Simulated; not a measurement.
Program: an electronic-structure code. Geometries: PBE0-D4/def2-TZVP. ΔE: electronic, gas phase. CCSD(T)/CBS is the MP2 limit (def2-TZVPP, def2-QZVPP) plus CCSD(T) − MP2 in def2-TZVPP, frozen cores. Functionals use def2-TZVPP. For Ti outer-core shells are correlated without core-valence functions, which leaves a few kJ/mol of doubt a bond. Scalar relativity is left out up to krypton. Each species was taken in one conformer, which may not be the lowest.

Reaction (redistribution): `C[S][Ti]([Cl])([Cl])[Cl]` + `[NH2][Al]([F])[F]` → `[F][Ti]([Cl])([Cl])[Cl]` + `C[S][Al]([NH2])[F]`

Q: Is it downhill or uphill in electronic energy at CCSD(T)/CBS, and by how much? (Best estimate.)

A: The calculation gave: Uphill: ΔE = +31.2 kJ/mol.

Q: What do these levels give: ωB97X-V, ωB97M-V, B2PLYP, MP2/def2-TZVPP, CCSD/def2-TZVPP, CCSD(T)/def2-TZVPP? (Estimate.)

A: the program gave: ωB97X-V 0.6, ωB97M-V 7.7, B2PLYP 26.9, MP2/def2-TZVPP 46.5, CCSD/def2-TZVPP 15.7, CCSD(T)/def2-TZVPP 25.3 kJ/mol.

Largest T1 diagnostic among the species: 0.026, so the coupled-cluster value is less sure than usual.

The D4 term adds +8.7 kJ/mol with B3LYP and +4.9 kJ/mol with PBE0; it sums over pairs of atoms, weighted by their polarisabilities, and B3LYP, whose exchange is more repulsive, gets the larger term. In def2-TZVPP, CCSD(T) changes the Hartree–Fock value by +28.3 kJ/mol (the triples alone add +9.6 kJ/mol) and MP2 changes it by +49.5 kJ/mol.

B3LYP here is the variant with VWN-RPA as its local correlation; programs differ in this.

Wall-clock times of runs on species here (5 to 10 atoms): PBE0-D4/def2-TZVPP single point (4 runs), 1.1 to 4.6 s each; wB97X-V/def2-TZVPP single point (4 runs), 3 to 10 s each; PBE0-D4/def2-TZVP relaxation (4 runs), 7.5 to 28 s each; CCSD(T)/def2-TZVPP single point (4 runs), 19 s to 5.7 min each. They ran on 4 to 8 threads of various Arm Neoverse and Intel Xeon processors. The hosts were shared with other jobs. The program was a development build.
